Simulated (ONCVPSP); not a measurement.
## platinum (Pt): ONCV pseudisation with PBE, fully relativistic reference atom.

* Element: Pt (Z = 78)
* Generator: ONCVPSP 4.0.1
* Type: optimised norm-conserving Vanderbilt (ONCV)
* Functional: PBE
* Relativity: fully relativistic
* Frozen core: [Xe] 4f14
* Valence charge: 10
* Reference configuration: 5d9 6s1
* Partial waves: 6s: rc 2.35 bohr, ncon 4, nbas 7, qcut 2.6 1/bohr, 3 projectors, debl 0.7 Ha; p scattering state at 0.21 Ha: rc 2.40 bohr, ncon 3, nbas 7, qcut 3.1 1/bohr, 2 projectors, debl 1.7 Ha; 5d: rc 1.55 bohr, ncon 4, nbas 8, qcut 6 1/bohr, 3 projectors, debl 2.1 Ha
* Local potential: polynomial inside 1.05 bohr (lpopt 5, dvloc0 1 Ha)
* Core correction: Teter function, fcfact 1.5, rcfact 1.25

Open shells are filled in proportion to 2j + 1.

All-electron outer shells of the reference configuration (PBE, scalar-relativistic, ld1.x):

| shell | level (eV) | outermost node (bohr) | outermost maximum (bohr) |
| --- | --- | --- | --- |
| 5p | -56.02 | 0.53 | 0.98 |
| 5d | -6.14 | 0.57 | 1.26 |
| 6s | -5.66 | 1.14 | 2.38 |

Q: Estimate the cutoffs (Ha) at which the residual kinetic energy of the hardest occupied pseudo-wave falls to 1 and 0.1 mHa per electron.

A: 19 Ha and 59 Ha.

Q: What does a ghost test show?

A: Ghosts flagged at negative energy: s at -1269.6 eV, s at -114.3 eV, p3/2 at -87.9 eV, p1/2 at -78.1 eV; GHOST(+) flagged for s at 89.3 eV. A true bound ghost makes a file unfit for plane-wave use.

Q: Which valence shell sets the plane-wave cutoff?

A: 5d: 19 Ha for 1 mHa per electron, against 7 Ha for 6s.

Q: Tests: 5d9 6s0; 5d8 6s0; 5d7 6s0; 5d8 6s1 6p1. Which has the largest error in its energy relative to the reference configuration, and how large is it?

A: 5d8 6s1 6p1, with -38 meV (all-electron minus pseudo) on +6.52 eV.

Time and hardware: the ONCVPSP run behind this took 10 s of wall time on one thread (processor not recorded).
